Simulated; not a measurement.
Polarisabilities and homonuclear dispersion coefficients (atomic units). Level of theory: scalar-relativistic Kohn-Sham, LDA (Slater exchange, VWN5 correlation), spin-polarised, spherical densities, finite nucleus; open shells are filled with parallel spins first (spin-orbit coupling, left out, can overturn this in heavy ions); Fermi nuclear charge, rms radius of each element as measured or else 0.836 A^(1/3) + 0.57 fm (a radial shooting solver on a logarithmic mesh with Libxc functionals). Response by self-consistent Sternheimer equations with the Hartree and adiabatic LDA kernel, the relativistic mass of each level held fixed and spin-orbit coupling left out. For heavy and open-shell atoms this level of theory can miss by tens of per cent. "Uncoupled" leaves out the induced potential. Quadrupole and octupole values are given only where no p, d or f shell is open.

species	configuration	alpha1 (bohr^3)	alpha1, uncoupled	alpha2 (bohr^5)	alpha3 (bohr^7)	C6	C8	recommended alpha1
Eu	[Xe] 4f7 6s2	168.0	316.3	-	-	2613	-	184 +/- 20
As+	[Ar] 3d10 4s2 4p2	16.42	25.26	-	-	99.30	-	-
Sr	[Kr] 5s2	178.3	326.1	4483	110100	2755	348500	197.2 +/- 0.2
Mg	[Ne] 3s2	70.99	121.3	862.8	16580	618.1	43330	71.2 +/- 0.4
Lu	[Xe] 4f14 5d1 6s2	133.8	279.6	-	-	1552	-	137 +/- 7
K	[Ar] 4s1	254.8	295.8	5667	179000	3220	417700	289.7 +/- 0.3

Recommended values: Schwerdtfeger and Nagle, table of static dipole polarisabilities (2023 update), measured or computed.

Time and hardware: 6 timed runs behind this took 0.31 to 4.3 s of wall time each (median 0.77 s), on one thread (processor not recorded).
